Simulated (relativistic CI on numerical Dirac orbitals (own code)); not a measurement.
## Rg³³⁺: computed level list

Calculated at this level of theory: Dirac-Coulomb-Breit CI, separate exchange-only KLI orbitals for each configuration, model QED (radiative potential, 1s self-energy scaled to tabulated hydrogen-like ionisation energies up to Z = 110 and extrapolated), unscaled Slater integrals (own radial code, finite nucleus).

Configurations in the expansion (outside the closed core [Kr] 4d10 4f14): 5s2 5p6 5d10, 5s2 5p6 5d9 5f, 5s2 5p6 5d9 6s, 5s2 5p6 5d9 5g, 5s2 5p5 5d10 5f, 5s2 5p6 5d9 6p, 5s2 5p5 5d10 5g, 5s 5p6 5d10 5f, 5s2 5p6 5d9 6d, 5s2 5p5 5d10 6s, 5s 5p6 5d10 5g, 5s2 5p6 5d9 6f, 5s2 5p6 5d9 7s, 5s2 5p5 5d10 6p, 5s2 5p6 5d9 7p, 5s2 5p6 5d9 6g, 5p6 5d10 5f2, 5p6 5d9 5f3, 5p6 5d9 5f2 6s, 5p6 5d9 5f2 5g, 5p5 5d10 5f3, 5p6 5d9 5f2 6p, 5p5 5d10 5f2 5g. Double excitations out of closed p, d and f shells are left out; levels of such configurations are missing from the list, as are those of other unlisted configurations, and high levels can miss mixing partners. These lack a partner that the ground configuration has and come out too high: 5s2 5p6 5d9 6d, 5s2 5p5 5d10 6s, 5s2 5p6 5d9 6f, 5s2 5p6 5d9 7s, 5s2 5p5 5d10 6p.

```
No.   Configuration  Term  J  E (cm⁻¹)    %  Lifetime (s)
  1    5s2 5p6 5d10    1S  0         0  100              
  2  5s2 5p6 5d9 5f   3P°  0   1548629  100              
  3  5s2 5p6 5d9 5f   3P°  1   1570081   75      6.95e-08
  4  5s2 5p6 5d9 5f   3H°  5   1595656   56              
  5  5s2 5p6 5d9 5f   3D°  2   1599830   53      2.22e-04
  6  5s2 5p6 5d9 5f   3F°  3   1617849   57      4.38e-03
  7  5s2 5p6 5d9 5f   3G°  4   1621775   49      1.05e-02
  8  5s2 5p6 5d9 5f   3H°  6   1650901  100      4.75e-04
  9  5s2 5p6 5d9 5f   1D°  2   1659468   51      8.07e-06
 10  5s2 5p6 5d9 5f   3F°  4   1684060   65      2.69e-04
 11  5s2 5p6 5d9 5f   3G°  5   1696332   81      1.85e-04
 12  5s2 5p6 5d9 5f   3D°  3   1704064   45      8.94e-05
 13  5s2 5p6 5d9 5f   3D°  1   1754640   69      1.98e-12
 14  5s2 5p6 5d9 6s    3D  3   1841538  100      9.60e-07
 15  5s2 5p6 5d9 6s    1D  2   1853299   56      1.73e-08
 16  5s2 5p6 5d9 5f   3H°  4   1868395   81      3.08e-06
 17  5s2 5p6 5d9 5f   3F°  2   1881875   46      2.85e-06
 18  5s2 5p6 5d9 5f   3G°  3   1916720   70      2.72e-06
 19  5s2 5p6 5d9 5f   3D°  2   1929040   45      2.93e-06
 20  5s2 5p6 5d9 5f   3H°  5   1949305   43      2.66e-06
 21  5s2 5p6 5d9 5f   3F°  3   1968240   37      1.90e-06
 22  5s2 5p6 5d9 5f   3G°  4   1972951   47      2.75e-06
 23  5s2 5p6 5d9 6s    3D  1   2122663  100      1.32e-07
 24  5s2 5p6 5d9 6s    3D  2   2130837   56      1.27e-08
 25  5s2 5p6 5d9 5f   1P°  1   2164993   91      9.28e-14
 26  5s2 5p6 5d9 6p   3P°  2   2254984   51      3.65e-11
 27  5s2 5p6 5d9 6p   3F°  3   2263250   45      3.44e-11
 28  5s2 5p6 5d9 6p   3F°  2   2538732   76      3.48e-11
 29  5s2 5p6 5d9 6p   3D°  1   2561660   48      3.36e-13
 30  5s2 5p6 5d9 6p   3F°  4   2961617  100      1.85e-12
```

Energies count from the lowest computed level; ° marks odd parity; lifetimes are radiative, by E1, M1, E2, M2, E3 decay to levels of this space only; some are left blank where a channel outside the calculation adds to the decay or the decay crosses a small, uncertain gap.

The mean weight of the leading LS term, summed over parents, in these 30 levels is 67 %, and that of the leading jj configuration (from the same eigenvectors) 96 %, so jj coupling describes them better and the LS labels are nominal.

At this charge energies of transitions that change n are usually good to better than 1 %, and those within a shell (Δn = 0) to a few per cent.

LS names give the leading component of a level, which can be under half, so a name can repeat, a term be missing and a line seem to break the LS rules.

Run time: the calculation behind this took 6.2 s on one thread of Intel Xeon Platinum 8375C (Ice Lake). The host was shared with other jobs, which can slow a run.
